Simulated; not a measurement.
The numbers below are computed, except where a source is named.
Species: neutral americium. Configuration: [Rn] 5f7 7s2.

Code: a radial shooting solver on a logarithmic mesh with Libxc functionals. Model: scalar-relativistic Kohn-Sham, Wu-Cohen GGA, spin-polarised, spherical densities, finite nucleus; open shells are filled with parallel spins first (spin-orbit coupling, left out, can overturn this in heavy ions); Fermi nuclear charge, rms radius 5.9048 fm.

Energy parts (hartree):
part                       energy
total                 -30364.5544
kinetic                36152.3930
electron-nucleus      -77278.1395
Hartree                11259.8867
exchange-correlation    -498.6946

Orbitals (lengths in bohr, moments of r in powers of bohr; r(max) is where P^2 peaks):
1s down: occ. 1; eigenvalue (hartree) -4607.978; r(max) 0.007665
1s up: occ. 1; eigenvalue (hartree) -4607.978; r(max) 0.007665
2s up: occ. 1; eigenvalue (hartree) -872.3294; r(max) 0.04596
2s down: occ. 1; eigenvalue (hartree) -872.3287; r(max) 0.04596
2p up: occ. 3; eigenvalue (hartree) -716.9593; r(max) 0.03962
2p down: occ. 3; eigenvalue (hartree) -716.9586; r(max) 0.03962
3s up: occ. 1; eigenvalue (hartree) -222.4970; r(max) 0.1303
3s down: occ. 1; eigenvalue (hartree) -222.4709; r(max) 0.1303
3p up: occ. 3; eigenvalue (hartree) -179.6779; r(max) 0.1339
3p down: occ. 3; eigenvalue (hartree) -179.6506; r(max) 0.1339
3d up: occ. 5; eigenvalue (hartree) -144.1924; r(max) 0.1096
3d down: occ. 5; eigenvalue (hartree) -144.1709; r(max) 0.1096
4s up: occ. 1; eigenvalue (hartree) -57.69555; r(max) 0.2897
4s down: occ. 1; eigenvalue (hartree) -57.67813; r(max) 0.2897
4p up: occ. 3; eigenvalue (hartree) -43.71671; r(max) 0.3111
4p down: occ. 3; eigenvalue (hartree) -43.70187; r(max) 0.3111
4d up: occ. 5; eigenvalue (hartree) -30.23515; r(max) 0.3138
4d down: occ. 5; eigenvalue (hartree) -30.21882; r(max) 0.3138
4f up: occ. 7; eigenvalue (hartree) -16.18106; r(max) 0.2708
4f down: occ. 7; eigenvalue (hartree) -16.15563; r(max) 0.2709
5s up: occ. 1; eigenvalue (hartree) -12.96322; r(max) 0.5971
5s down: occ. 1; eigenvalue (hartree) -12.87773; r(max) 0.5962
5p up: occ. 3; eigenvalue (hartree) -8.57908; r(max) 0.6651
5p down: occ. 3; eigenvalue (hartree) -8.46753; r(max) 0.6636
5d up: occ. 5; eigenvalue (hartree) -4.12160; r(max) 0.7481
5d down: occ. 5; eigenvalue (hartree) -3.98615; r(max) 0.7453
6s up: occ. 1; eigenvalue (hartree) -1.90758; r(max) 1.264
6s down: occ. 1; eigenvalue (hartree) -1.77368; r(max) 1.268
6p up: occ. 3; eigenvalue (hartree) -0.87541; r(max) 1.523
6p down: occ. 3; eigenvalue (hartree) -0.77401; r(max) 1.541
7s up: occ. 1; eigenvalue (hartree) -0.14980; r(max) 3.375
5f up: occ. 7; eigenvalue (hartree) -0.13578; r(max) 0.9588
7s down: occ. 1; eigenvalue (hartree) -0.13231; r(max) 3.553
5f down: occ. 0; eigenvalue (hartree) -0.00529; r(max) 0.9588

The highest occupied level is 7s down at -3.600 eV. The electron density at the nucleus is 8.746e+06 e/bohr^3 (large components only). Summed over all electrons, <r^2> = 95.55 bohr^2, which gives a Langevin (diamagnetic) susceptibility term of -75.7 x 10^-6 cm^3/mol. For comparison, the ionisation energy in NIST's Atomic Spectra Database is 5.974 eV (measured). In exact Kohn-Sham theory the highest level is minus the ionisation energy, but local and semilocal functionals leave it too shallow, through self-interaction and a potential that decays too fast; potentials with the right tail come closer. The density falls to 0.001 e/bohr^3 at r = 5.18 bohr. The spin density at the nucleus is 1.79 e/bohr^3 (1s 0.10, 2s -2.58, 3s -17.97, 4s 16.66, 5s -75.26, 6s 54.43, 7s 26.40).

Run time: the calculation behind this took 0.37 s on one thread (processor not recorded).
